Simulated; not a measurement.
A set of 12 reactions (group exchange), with CCSD(T)/CBS values in kJ/mol:

```
                                                                  reaction      ΔE
                           `O[SiH2]O` + `C[SiH3]` → `C[SiH2][SiH2]O` + H₂O   121.1
                                `N=C[SiH2]F` + CH₃OH → `OC[SiH2]F` + `C=N`     4.3
                         `C[Te]C=N` + `C=C(N)NC` → `C=C(N)[Te]C` + `CNC=N`   -29.1
                   `C[SiH2]OC(F)F` + `NB1CO1` → `CC1OB1N` + `FC(F)O[SiH3]`    34.6
                  `C[Se][In]([F])[F]` + CH₃NH₂ → `C[Se]CN` + `[F][InH][F]`   126.7
                 `OC[SiH]1C[SiH2]1` + `CCCS` → `S[SiH]1C[SiH2]1` + `CCCCO`  -121.4
`[NH2][GeH]([OH])[CH2]F` + `C/C=C/S` → `[NH2][GeH]([OH])[SH]` + `C/C=C/CF`   -98.0
                    `FB(F)[SeH]` + `B1[SiH2]S1` → `[SeH][SiH]1BS1` + `FBF`   -18.9
                 `CC([SeH])[TeH]` + `FC1C=N1` → `FC1N=C1[TeH]` + `CC[SeH]`   -22.6
                    `C[Si](O)(Cl)Br` + `FCCF` → `O[SiH](Cl)Br` + `CC(F)CF`    40.7
     `C[Se][GeH3]` + `C=C[SiH](O)O` → `O[SiH](O)/C=[CH]\[GeH3]` + `C[SeH]`    76.6
         `N[Si](Cl)(Cl)Cl` + `C=COC(C)F` → `C=CO[Si](Cl)(Cl)Cl` + `CC(N)F`   -36.4
```

Isolated molecules relaxed with PBE0-D4/def2-TZVP; ΔE leaves out vibrations. CCSD(T)/CBS adds triple-zeta CCSD(T) − MP2 to the extrapolated MP2 energy (def2 sets, frozen cores). This one scheme is used for every species. Double bonds are as drawn, so ΔE can hold a change between cis and trans. DFT in def2-TZVPP. B3LYP here is the variant with VWN-RPA as its local correlation; programs differ in this. def2 core potentials past Kr. For Br, Ge, In, Se, Te outer-core shells are correlated without core-valence functions, which leaves a few kJ/mol of doubt a bond. Scalar relativity is left out up to krypton. One conformer a species, not always the lowest. Close contacts that the SMILES don't draw, and that count in the energies: H···Si 1.64 Å in `OC[SiH]1C[SiH2]1`.

(1) Give the mean, mean absolute and largest difference (level minus CCSD(T)/CBS, kJ/mol) for: r2SCAN-D4, ωB97X-V, ωB97M-V, B2PLYP, r2SCAN, PBE0, B3LYP, HF/def2-TZVPP, CCSD/def2-TZVPP, CCSD(T)/def2-TZVPP, HF/def2-QZVPP, MP2/def2-QZVPP, SCS-MP2/def2-QZVPP, CCSD/CBS(def2). (An estimate is asked.)

The largest T1 diagnostic in the set is 0.017, for `B1[SiH2]S1` (customary mark 0.02).

CCSD(T)/CBS is a level of theory with its own doubt, and the functionals carry their triple-zeta basis error, so these figures describe this set and don't rank the functionals.

## Answers

(1) Computed: 
```tsv
level	mean	mean absolute	largest
r2SCAN-D4	-1.0	3.8	-17.9
ωB97X-V	-1.5	3.2	-8.5
ωB97M-V	1.1	4.2	13.3
B2PLYP	0.0	3.0	-13.1
r2SCAN	-0.8	4.1	-18.7
PBE0	-1.3	4.2	-15.8
B3LYP	0.2	4.3	-20.4
HF/def2-TZVPP	-0.5	11.1	-29.7
CCSD/def2-TZVPP	-0.6	3.1	6.4
CCSD(T)/def2-TZVPP	-0.7	2.7	-7.4
HF/def2-QZVPP	-0.5	11.2	-29.7
MP2/def2-QZVPP	-0.3	2.7	8.4
SCS-MP2/def2-QZVPP	-0.4	2.6	12.0
CCSD/CBS(def2)	0.1	1.6	-4.8
```

Wall times of runs on species here (3 to 15 atoms): PBE0-D4/def2-TZVPP single point (48 runs), 0.2 to 17 s each on 2 to 4 threads, plus one NVIDIA H100 GPU for 2 of the runs; wB97X-V/def2-TZVPP single point (48 runs), 0.5 to 30 s each on 2 to 4 threads, plus one NVIDIA H100 GPU for 2 of the runs; wB97M-V/def2-TZVPP single point (48 runs), 0.55 to 36 s each on 2 to 4 threads, plus one NVIDIA H100 GPU for 2 of the runs; MP2/def2-QZVPP single point (43 runs), 4.9 to 76 s each on 2 to 4 threads, plus one NVIDIA H100 GPU for 2 of the runs; CCSD(T)/def2-QZVPP single point (4 runs), 1.4 to 87 s each on 2 threads; PBE0-D4/def2-TZVP vibrational analysis (38 runs), 0.8 s to 5.1 min each on 2 to 4 threads. They ran on various AMD EPYC, Arm Neoverse and Intel Xeon processors (where recorded). Some hosts and some GPUs were shared, and the program was a development build.
